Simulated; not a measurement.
Values are calculated unless marked as measured or tabulated.
Species: Es XLIV. Configuration: [Kr] 4d10 4f10 (the NIST ground configuration). Code: a radial shooting solver on a logarithmic mesh with Libxc functionals. Model: Dirac Kohn-Sham, BLYP, spin-unpolarised, spherical densities, finite nucleus; open shells fill j = l - 1/2 first; Fermi nuclear charge, rms radius 5.85 fm (estimated from 0.836 A^(1/3) + 0.57 fm). Some entries of the table are withheld. Estimate them.

orbital  occ.  eigenvalue (Ry)  <r> (bohr)
1s1/2       2        -10313.53     0.01220
2s1/2       2        -2082.937     0.05030
2p1/2       2        -2021.103         (1)
2p3/2       4        -1612.788         (2)
3s1/2       2        -628.0736      0.1311
3p1/2       2              (3)         (4)
3p3/2       4              (5)         (6)
3d3/2       4        -457.5329         (7)
3d5/2       6        -438.7744         (8)
4s1/2       2        -249.3474         (9)
4p1/2       2        -235.9836      0.2732
4p3/2       4        -208.0573      0.3075
4d3/2       4        -187.0257        (10)
4d5/2       6        -181.8285        (11)
4f5/2       6        -154.8666      0.2833
4f7/2       4        -153.3336      0.2875

Answer. 
(1) 2p1/2 <r> (bohr): 0.04023
(2) 2p3/2 <r> (bohr): 0.05145
(3) 3p1/2 eigenvalue (Ry): -599.3071
(4) 3p1/2 <r> (bohr): 0.1225
(5) 3p3/2 eigenvalue (Ry): -502.7503
(6) 3p3/2 <r> (bohr): 0.1423
(7) 3d3/2 <r> (bohr): 0.1221
(8) 3d5/2 <r> (bohr): 0.1278
(9) 4s1/2 <r> (bohr): 0.2771
(10) 4d3/2 <r> (bohr): 0.2980
(11) 4d5/2 <r> (bohr): 0.3074

The run behind this took 0.1 s (wall time) on one thread (processor not recorded).
